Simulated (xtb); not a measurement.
xtb input (GFN2-xTB):

```bash
xtb mol.xyz --gfn 2 --sp --chrg 0 --uhf 2
```
mol.xyz:
```
6

C      0.49340060    -0.59685356     0.01157239
C     -0.79925408    -0.33162174     0.07436030
F     -1.72376420    -1.26740236     0.19996887
F     -1.34397049     0.86328454     0.02315194
Cl     1.68238799     0.63658921    -0.15211773
H      0.84413723    -1.61410440     0.06231804
```

Output:

```
-----------------------------------------------------------
     |                   =====================                   |
     |                           x T B                           |
     |                   =====================                   |
     |                         S. Grimme                         |
     |          Mulliken Center for Theoretical Chemistry        |
     |                    University of Bonn                     |
      -----------------------------------------------------------

   xtb is free software: you can redistribute it and/or modify it under
   the terms of the GNU Lesser General Public License as published by
   the Free Software Foundation, either version 3 of the License, or
   (at your option) any later version.

   xtb is distributed in the hope that it will be useful,
   but WITHOUT ANY WARRANTY; without even the implied warranty of
   MERCHANTABILITY or FITNESS FOR A PARTICULAR PURPOSE.  See the
   GNU Lesser General Public License for more details.

   Cite this work as:
   * C. Bannwarth, E. Caldeweyher, S. Ehlert, A. Hansen, P. Pracht,
     J. Seibert, S. Spicher, S. Grimme, WIREs Comput. Mol. Sci., 2020, 11,
     e01493. DOI: 10.1002/wcms.1493

   for GFN2-xTB:
   * C. Bannwarth, S. Ehlert and S. Grimme., J. Chem. Theory Comput., 2019,
     15, 1652-1671. DOI: 10.1021/acs.jctc.8b01176
   for GFN1-xTB:
   * S. Grimme, C. Bannwarth, P. Shushkov, J. Chem. Theory Comput., 2017,
     13, 1989-2009. DOI: 10.1021/acs.jctc.7b00118
   for GFN0-xTB:
   * P. Pracht, E. Caldeweyher, S. Ehlert, S. Grimme, ChemRxiv, 2019, preprint.
     DOI: 10.26434/chemrxiv.8326202.v1
   for GFN-FF:
   * S. Spicher and S. Grimme, Angew. Chem. Int. Ed., 2020, 59, 15665-15673.
     DOI: 10.1002/anie.202004239

   for ALPB and GBSA implicit solvation:
   * S. Ehlert, M. Stahn, S. Spicher, S. Grimme, J. Chem. Theory Comput.,
     2021, 17, 4250-4261. DOI: 10.1021/acs.jctc.1c00471

   for ddCOSMO and CPCM-X implicit solvation:
   * M. Stahn, S. Ehlert, S. Grimme, J. Phys. Chem. A,
     2023, XX, XXXX-XXXX. DOI: 10.1021/acs.jpca.3c04382

   for DFT-D4:
   * E. Caldeweyher, C. Bannwarth and S. Grimme, J. Chem. Phys., 2017,
     147, 034112. DOI: 10.1063/1.4993215
   * E. Caldeweyher, S. Ehlert, A. Hansen, H. Neugebauer, S. Spicher,
     C. Bannwarth and S. Grimme, J. Chem. Phys., 2019, 150, 154122.
     DOI: 10.1063/1.5090222
   * E. Caldeweyher, J.-M. Mewes, S. Ehlert and S. Grimme, Phys. Chem. Chem. Phys.
     2020, 22, 8499-8512. DOI: 10.1039/D0CP00502A

   for sTDA-xTB:
   * S. Grimme and C. Bannwarth, J. Chem. Phys., 2016, 145, 054103.
     DOI: 10.1063/1.4959605

   in the mass-spec context:
   * V. Asgeirsson, C. Bauer and S. Grimme, Chem. Sci., 2017, 8, 4879.
[...]
 SCC setup                      ...        0 min,  0.000 sec (  2.385%)
 Dispersion                     ...        0 min,  0.000 sec (  0.762%)
 classical contributions        ...        0 min,  0.000 sec (  0.386%)
 integral evaluation            ...        0 min,  0.001 sec ( 11.344%)
 iterations                     ...        0 min,  0.003 sec ( 45.287%)
 molecular gradient             ...        0 min,  0.001 sec ( 20.910%)
 printout                       ...        0 min,  0.001 sec ( 18.653%)

         :::::::::::::::::::::::::::::::::::::::::::::::::::::
         ::                     SUMMARY                     ::
         :::::::::::::::::::::::::::::::::::::::::::::::::::::
         :: total energy             -18.588481700249 Eh    ::
         :: gradient norm              0.271007181896 Eh/a0 ::
         :: HOMO-LUMO gap              1.458547674339 eV    ::
         ::.................................................::
         :: SCC energy               -18.690983230531 Eh    ::
         :: -> isotropic ES            0.015105654608 Eh    ::
         :: -> anisotropic ES          0.001116023203 Eh    ::
         :: -> anisotropic XC         -0.007265004517 Eh    ::
         :: -> dispersion             -0.003003003576 Eh    ::
         :: repulsion energy           0.102501530282 Eh    ::
         :: add. restraining           0.000000000000 Eh    ::
         :: total charge               0.000000000000 e     ::
         :::::::::::::::::::::::::::::::::::::::::::::::::::::

           -------------------------------------------------
          |                Property Printout                |
           -------------------------------------------------

    * Orbital Energies and Occupations

         #    Occupation            Energy/Eh            Energy/eV
      -------------------------------------------------------------
         1        2.0000           -1.0938593             -29.7654
       ...           ...                  ...                  ...
         4        2.0000           -0.6839652             -18.6116
         5        2.0000           -0.6257035             -17.0263
         6        2.0000           -0.6013693             -16.3641
         7        2.0000           -0.5877248             -15.9928
         8        2.0000           -0.5762852             -15.6815
         9        2.0000           -0.5378990             -14.6370
        10        2.0000           -0.5366749             -14.6037
Note: The following floating-point exceptions are signalling: IEEE_UNDERFLOW_FLAG IEEE_DENORMAL
normal termination of xtb
        11        2.0000           -0.5273817             -14.3508
        12        2.0000           -0.5215977             -14.1934
        13        2.0000           -0.5022437             -13.6667
        14        2.0000           -0.4631660             -12.6034
        15        1.0000           -0.4228708             -11.5069
        16        1.0000           -0.2348008              -6.3893 (HOMO)
        17                         -0.1812001              -4.9307 (LUMO)
        18                         -0.0341094              -0.9282
        19                         -0.0297907              -0.8106
        20                         -0.0296068              -0.8056
        21                         -0.0174716              -0.4754
        22                          0.0604101               1.6438
        23                          0.0750504               2.0422
        24                          0.1732140               4.7134
        25                          0.3568846               9.7113
        26                          0.5945816              16.1794
      -------------------------------------------------------------
                  HL-Gap            0.0536006 Eh            1.4585 eV
             Fermi-level           -0.3255094 Eh           -8.8576 eV

     #   Z          covCN         q      C6AA      α(0)
     1   6 C        2.802    -0.041    29.013     8.824
     2   6 C        2.597     0.252    22.781     7.805
     3   9 F        0.789    -0.166    10.888     3.898
     4   9 F        0.788    -0.159    10.817     3.885
     5  17 Cl       0.939     0.020    98.599    15.191
     6   1 H        0.926     0.094     1.845     2.124

 Mol. C6AA /au·bohr⁶  :        775.587343
 Mol. C8AA /au·bohr⁸  :      22478.668973
 Mol. α(0) /au        :         41.726984

Wiberg/Mayer (AO) data.
largest (>0.10) Wiberg bond orders for each atom

 ---------------------------------------------------------------------------
     #   Z sym  total        # sym  WBO       # sym  WBO       # sym  WBO
 ---------------------------------------------------------------------------
     1   6 C    3.337 --     5 Cl   1.281     2 C    1.062     6 H    0.961
     2   6 C    3.242 --     4 F    1.063     1 C    1.062     3 F    1.050
     3   9 F    1.185 --     2 C    1.050
     4   9 F    1.196 --     2 C    1.063
     5  17 Cl   1.434 --     1 C    1.281
     6   1 H    0.991 --     1 C    0.961
 ---------------------------------------------------------------------------

Topologies differ in total number of bonds
Writing topology from bond orders to xtbtopo.mol

molecular dipole:
                 x           y           z       tot (Debye)
 q only:        0.735      -0.235      -0.030
   full:        0.918      -0.143      -0.048       2.365
molecular quadrupole (traceless):
                xx          xy          yy          xz          yz          zz
 q only:       -1.582      -1.099       0.482       0.250       0.116       1.099
  q+dip:       -1.769      -1.222      -0.113       0.321       0.223       1.882
   full:       -1.844      -0.684      -0.087       0.290       0.190       1.931

           -------------------------------------------------
          | TOTAL ENERGY              -18.588481700249 Eh   |
          | GRADIENT NORM               0.271007181896 Eh/α |
          | HOMO-LUMO GAP               1.458547674339 eV   |
           -------------------------------------------------

------------------------------------------------------------------------
------------------------------------------------------------------------
 total:
 SCF:
```
